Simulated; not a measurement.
Task: Rg I, configuration [Rn] 5f14 6d9 7s2 (a chosen configuration; the ground configuration is not known). Method: scalar-relativistic Kohn-Sham, SCAN, spin-polarised, spherical densities, finite nucleus; open shells are filled with parallel spins first (spin-orbit coupling, left out, can overturn this in heavy ions); meta-GGA in the generalised Kohn-Sham scheme; Fermi nuclear charge, rms radius 6.05 fm (estimated from 0.836 A^(1/3) + 0.57 fm); computed with a radial shooting solver on a logarithmic mesh with Libxc functionals. Some entries of the table are withheld. Estimate them.

orbital  occ.  eigenvalue (hartree)  <r^2> (bohr^2)  <r> (bohr)
1s up       1             -6896.427       0.0001452    0.009980
1s down     1             -6896.427       0.0001452    0.009980
2s up       1             -1399.128        0.002112     0.04188
2s down     1             -1399.127        0.002112     0.04188
2p up       3             -1057.983        0.002180     0.04204
2p down     3             -1057.982        0.002180     0.04204
3s up       1             -374.5223         0.01373      0.1093
3s down     1             -374.5218         0.01373      0.1093
3p up       3             -283.1925         0.01638      0.1186
3p down     3             -283.1919         0.01638      0.1186
3d up       5             -226.4741         0.01401      0.1095
3d down     5             -226.4732         0.01401      0.1095
4s up       1             -106.5724         0.06140      0.2332
4s down     1             -106.5708         0.06140      0.2332
4p up       3             -76.97269         0.07728      0.2609
4p down     3             -76.97163         0.07728      0.2609
4d up       5             -55.29113         0.08351      0.2696
4d down     5             -55.28981         0.08351      0.2696
4f up       7             -35.05263         0.07584      0.2565
4f down     7             -35.05124         0.07584      0.2565
5s up       1             -27.23854          0.2388      0.4623
5s down     1             -27.23439          0.2388      0.4623
5p up       3             -17.47121          0.3180      0.5326
5p down     3             -17.46814          0.3180      0.5326
5d up       5              -9.60014          0.4095      0.6015
5d down     5              -9.59728          0.4093      0.6014
6s up       1              -4.66379           1.015      0.9547
6s down     1              -4.64745           1.013      0.9536
5f up       7              -2.40135          0.6201         (1)
5f down     7              -2.39620          0.6186         (2)
6p up       3              -2.13057           1.612       1.200
6p down     3              -2.10764           1.611       1.199
7s up       1              -0.34015           7.274       2.534
7s down     1              -0.33265           7.337       2.544
6d up       5                   (3)           3.858       1.812
6d down     4                   (4)           3.929       1.826

Result: 
(1) 5f up <r> (bohr): 0.7293
(2) 5f down <r> (bohr): 0.7285
(3) 6d up eigenvalue (hartree): -0.28855
(4) 6d down eigenvalue (hartree): -0.26976

The run behind this needed 0.33 s on one thread (processor not recorded).
